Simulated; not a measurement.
Values are calculated unless marked as measured or tabulated.
Ionisation of the seaborgium ion Sg3+, [Rn] 5f14 6d3, to Sg4+, [Rn] 5f14 6d2, under several functionals. Scalar-relativistic Kohn-Sham, spin-polarised, spherical densities, finite nucleus; open shells are filled with parallel spins first (spin-orbit coupling, left out, can overturn this in heavy ions); a radial shooting solver on a logarithmic mesh with Libxc functionals.

functional                                      E(Sg3+) (hartree)  Exc (hartree)  IE (eV)  -e(HOMO) (eV)  <r> HOMO (bohr)  IE error (eV)
XLYP                                                  -40455.8276      -616.5974   35.237         29.835            1.978         -0.263
BLYP                                                  -40454.0753      -614.8672   35.221         29.819            1.977         -0.279
LDA (Slater exchange, Perdew-Wang correlation)        -40433.4262      -594.5310   35.666         30.275            1.970         +0.166
RPBE                                                  -40453.6603      -614.5491   35.309         29.957            1.969         -0.191
exchange-only r2SCAN                                  -40450.8205      -606.3985   34.412         29.168            1.974         -1.088
exchange-only PBE                                     -40445.8028      -606.5829   34.497         29.180            1.997         -1.003
exchange-only LDA                                     -40421.9888      -583.0064   34.509         29.188            1.993         -0.991
BP86                                                  -40456.0419      -616.8570   35.498         30.133            1.967         -0.002
PBEsol                                                -40443.4722      -604.4516   35.461         30.096            1.967         -0.039

NIST Atomic Spectra Database: 35.5 eV (semi-empirical). Closest: BP86. The Delta-SCF values span 1.25 eV, the total energies 34.05 hartree. The highest occupied level is 6d. Open shells are spherical and high-spin; term and fine-structure splittings are not resolved. Spin-orbit splitting is averaged out at the scalar-relativistic level.

Run times: 18 timed runs behind this took 0.46 to 0.72 s of wall time each (median 0.56 s), on one thread (processor not recorded).
